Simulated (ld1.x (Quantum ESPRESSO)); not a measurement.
**revPBE PAW dataset for hafnium (Hf), scalar-relativistic all-electron reference.**

```json
{
  "Element": "Hf",
  "Generator": "ld1.x (Quantum ESPRESSO) 7.5",
  "Type": "PAW",
  "Functional": "revPBE",
  "Relativity": "scalar-relativistic",
  "Frozen core": "[Kr] 4d10",
  "Valence charge": "26",
  "Reference configuration": "4f14 5s2 5p6 5d2 6s1.75 6p0.25",
  "Partial waves": "5s (bound): rcut 1.70, rcutus 1.90 bohr; 6s (bound): rcut 1.70, rcutus 1.90 bohr; 5p (bound): rcut 2.15, rcutus 2.70 bohr; 6p (bound): rcut 2.15, rcutus 2.70 bohr; 5d (bound): rcut 1.95, rcutus 2.30 bohr; 5d channel at 2.25 Ry: rcut 1.95, rcutus 2.30 bohr; 4f (bound): rcut 0.45, rcutus 0.60 bohr; 4f channel at 1.65 Ry: rcut 0.45, rcutus 0.60 bohr",
  "Local potential": "all-electron potential smoothed inside 0.80 bohr (lloc = -1)",
  "Core correction": "Bessel-smoothed model core inside 0.50 bohr",
  "Augmentation charge": "PSQ, inside the norm-conserving radii"
}
```

(1) Is a potential produced?

Results:

(1) No. ld1.x (Quantum ESPRESSO) 7.5 stopped with "new_paw_hamiltonian: negative rho": the spherical valence density built from the smooth waves and the augmentation charge turned negative at some radius.

Time and hardware: the calculation behind this lasted 0.77 s of wall time on one thread (processor not recorded).
